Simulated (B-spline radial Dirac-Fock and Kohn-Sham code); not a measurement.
X-ray form factors of bohrium in several charge states

Calculated with an atomic code on a B-spline grid, using Dirac-Fock densities.

Configurations: Bh¹⁰³⁺ [He] 2s2; Bh¹⁰⁵⁺ 1s2; Bh¹⁰⁶⁺ 1s1. The first column is f₀ of Bh¹⁰³⁺, the others are differences from it.

| s (Å⁻¹) | Bh¹⁰³⁺ | Δ Bh¹⁰⁵⁺ | Δ Bh¹⁰⁶⁺ |
| --- | --- | --- | --- |
| 0 | 4.000 | -2.000 | -3.000 |
| 0.1 | 4.000 | -2.000 | -3.000 |
| 0.2 | 3.999 | -1.999 | -2.999 |
| 0.3 | 3.997 | -1.997 | -2.997 |
| 0.4 | 3.994 | -1.995 | -2.995 |
| 0.5 | 3.991 | -1.992 | -2.992 |
| 0.7 | 3.983 | -1.984 | -2.983 |
| 0.9 | 3.972 | -1.974 | -2.973 |
| 1.1 | 3.958 | -1.961 | -2.959 |
| 1.4 | 3.932 | -1.937 | -2.935 |
